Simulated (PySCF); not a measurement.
Screening by computed properties: pick the candidate that meets the target.

Species are written as SMILES; each is one conformer at its optimised geometry, gas phase, non-relativistic unless stated. Electronic properties by PySCF.

Dipoles, sizes and rotational constants follow the conformer. The torsions of the flexible species, by atom-mapped SMILES:
- `[N:1]#[C:2][CH2:3][PH2:4]`: H–P4–C3–C2 -46°, H–P4–C3–C2 46°
- `[F:1][CH2:2][C:3]([F:4])([F:5])[SiH2:6][O:7][SiH3:8]`: F1–C2–C3–F4 -119°, C2–C3–Si6–O7 178°, C3–Si6–O7–Si8 9°
- `[CH:1]#[C:2][CH2:3][C@@:4]([F:5])([Cl:6])[SiH2:7][CH3:8]`: C2–C3–C4–F5 -177°, C3–C4–Si7–C8 174°
- `[F:1][Si:2]([F:3])([F:4])[O:5][CH2:6][CH2:7][SiH3:8]`: F1–Si2–O5–C6 180°, Si2–O5–C6–C7 180°, O5–C6–C7–Si8 180°

Question: Wanted: dipole moment above 1 D (PBE0/def2-SVPD) and electronic spatial extent ⟨r²⟩ about the centre of nuclear charge above 1500 bohr² (PBE0/def2-SVPD), at GFN2-xTB geometries. Which candidate meets both?
A. `C#CC[C@@](Cl)([SiH2]C)F`
B. `F[Si](F)(F)OCC[SiH3]`
C. `FCC(F)(F)[SiH2]O[SiH3]`
D. `N#CCP`

Answer: B. Computed values:
```
                species  dipole moment  electronic spatial extent ⟨r²⟩ about the centre of nuclear charge
 FCC(F)(F)[SiH2]O[SiH3]         0.23 D                                                         1611 bohr²
C#CC[C@@](Cl)([SiH2]C)F         1.71 D                                                         1412 bohr²
   F[Si](F)(F)OCC[SiH3]         3.00 D                                                         2193 bohr²
                  N#CCP         3.17 D                                                          416 bohr²
```

Question: Wanted: lowest singlet excitation below 6.7 eV (TDDFT PBE0/def2-SVPD) and smallest rotational constant above 2 GHz (GFN2-xTB), at GFN2-xTB geometries. Which candidate meets both?
A. `C#CC[C@@](Cl)([SiH2]C)F`
B. `N#CCP`
C. `F[Si](F)(F)OCC[SiH3]`
D. `FCC(F)(F)[SiH2]O[SiH3]`

Answer: B. Computed values:
```csv
species,lowest singlet excitation,smallest rotational constant
N#CCP,6.47 eV,2.865 GHz
C#CC[C@@](Cl)([SiH2]C)F,6.59 eV,0.939 GHz
FCC(F)(F)[SiH2]O[SiH3],6.88 eV,0.701 GHz
F[Si](F)(F)OCC[SiH3],8.18 eV,0.493 GHz
```

Question: Wanted: lowest triplet excitation (Tamm–Dancoff) above 7 eV (TDA PBE0/def2-SVPD) and static isotropic polarisability below 90 au (PBE0/def2-SVPD), at GFN2-xTB geometries. Which candidate meets both?
A. `F[Si](F)(F)OCC[SiH3]`
B. `C#CC[C@@](Cl)([SiH2]C)F`
C. `FCC(F)(F)[SiH2]O[SiH3]`
D. `N#CCP`

Answer: A. Computed values:
```
                species  lowest triplet excitation (Tamm–Dancoff)  static isotropic polarisability
                  N#CCP                                   5.24 eV                          53.4 au
C#CC[C@@](Cl)([SiH2]C)F                                   5.37 eV                          97.6 au
 FCC(F)(F)[SiH2]O[SiH3]                                   6.55 eV                          79.8 au
   F[Si](F)(F)OCC[SiH3]                                   7.84 eV                          76.6 au
```

Time and hardware: 4 timed runs behind this (TDDFT PBE0/def2-SVPD; inputs of 8 to 16 atoms) took 18 to 68 s of wall time each, on one thread of Arm Neoverse V2 or Intel Xeon Platinum 8259CL (where recorded). Some hosts were shared with other jobs.
